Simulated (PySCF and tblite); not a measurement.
Values are calculated unless marked as measured or tabulated.
System: C8H9F, numbered as in [CH3:1][C:2]1=[CH:3][CH2:4][CH:5]=[CH:6][C:7]([F:8])=[CH:9]1.

Motion: shift of H on C4 from C4 to C7. GFN2-xTB gives an electronic barrier of 32.6 kcal/mol and a reaction energy of 3.6 kcal/mol.

Tunnelling of the moving H, left out here, will speed the real process.

(1) What does PBE0/pcSseg-1 + D3(BJ) give on PBE0-D3(BJ)/def2-SVP geometries?

(2) And the level of the geometries itself, PBE0-D3(BJ)/def2-SVP?

Programs: tblite and PySCF.

## Answers

(1) A barrier of 36.9 kcal/mol, 4.3 above the tight-binding barrier (from unrounded values), a reaction energy of 2.2 kcal/mol and, with GFN2-xTB thermal terms, ΔG‡(298 K) = 34.3 kcal/mol and k = 4.5×10⁻¹³ s⁻¹ (1 equivalent path).

(2) 36.6 kcal/mol.

Timing: the run behind this (18 atoms in its input) took 4.2 min of wall time on one thread of AMD EPYC 9R45, with a peak memory of 0.92 GiB. The host was shared with other jobs, which can slow a run.
